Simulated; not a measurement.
Compare A (`CCCC(O)CO`) with its isomer B (`COC(C)(C)OC`).

Calculated with an electronic-structure code (gas phase, PBE0-D4/def2-TZVP geometries, no zero-point term in ΔE). CCSD(T)/CBS adds triple-zeta CCSD(T) − MP2 to the extrapolated MP2 energy (def2 sets, frozen cores). Functionals use def2-TZVPP. B3LYP here is the variant with VWN-RPA as its local correlation; programs differ in this. Each species was taken in one conformer, which may not be the lowest.

A:

Z-matrix (Å, degrees):
```
C
C 1 1.519
H 1 1.092 2 111.5
H 1 1.093 2 111.0 3 120.1
H 1 1.093 2 111.1 3 -120.3
C 2 1.519 1 112.2 3 -179.5
H 2 1.094 1 109.2 3 -57.6
H 2 1.097 1 109.5 3 58.5
C 6 1.515 2 114.2 1 -174.5
H 6 1.095 2 109.8 1 -53.7
H 6 1.094 2 109.8 1 63.3
O 9 1.426 6 106.5 2 176.8
C 9 1.520 6 114.1 2 -63.2
H 9 1.101 6 109.1 2 58.0
H 12 0.961 9 108.4 6 -167.9
O 13 1.405 9 111.9 6 -59.9
H 13 1.093 9 110.7 6 60.0
H 13 1.103 9 108.6 6 177.4
H 16 0.964 13 106.3 9 -43.8
```

B:

```xyz
19

C    -1.2485   -0.1436    1.7058
O    -0.0680   -0.5768    1.0735
C     0.0332   -0.2945   -0.3053
C    -1.1407   -0.8379   -1.0984
C     1.3402   -0.9327   -0.7375
O     0.0093    1.0979   -0.5332
C     1.0580    1.8351    0.0481
H    -1.0682   -0.2042    2.7794
H    -1.4923    0.8905    1.4427
H    -2.1032   -0.7841    1.4599
H    -0.9498   -0.7175   -2.1651
H    -2.0544   -0.2936   -0.8582
H    -1.2827   -1.8974   -0.8803
H     1.5704   -0.6561   -1.7674
H     1.2580   -2.0179   -0.6712
H     2.1571   -0.6184   -0.0874
H     1.9989    1.7101   -0.4999
H     0.7662    2.8846   -0.0002
H     1.2166    1.5565    1.0946
```

(1) Which is lower in electronic energy at CCSD(T)/CBS, and by how much? (An estimate is asked.)

(2) Give E(B) − E(A) in kJ/mol with HF/def2-TZVPP, MP2/def2-TZVPP, CCSD/def2-TZVPP, LDA (SPW92), PBE0-D4, B3LYP-D4, B3LYP. (Estimate.)

Largest T1 diagnostic: 0.011.

Answers

(1) The calculation gave: A, by 43.9 kJ/mol.

(2) The calculation gave: HF/def2-TZVPP 34.9, MP2/def2-TZVPP 45.3, CCSD/def2-TZVPP 42.3, LDA (SPW92) 37.0, PBE0-D4 44.0, B3LYP-D4 33.5, B3LYP 38.5. None reverses the order clearly.

From r2SCAN to r2SCAN0 (25 % exact exchange), in def2-TZVPP and without D4, E(B) − E(A) moves by +4.9 kJ/mol. In def2-TZVPP, CCSD(T) changes the Hartree–Fock value by +5.3 kJ/mol (the triples alone add −2.0 kJ/mol) and MP2 changes it by +10.4 kJ/mol.

Wall times of runs on species here (19 atoms): PBE0-D4/def2-TZVPP single point (2 runs), 5.5 s each; B3LYP-D4/def2-TZVPP single point (2 runs), 6 to 9.5 s each; PBE0-D4/def2-TZVP relaxation (2 runs), 21 to 29 s each; CCSD(T)/def2-TZVPP single point (2 runs), 22 to 30 s each. They ran on one NVIDIA H100 GPU, with 2 threads of AMD EPYC 7R13. The hosts and some GPUs were shared, and the program was a development build.
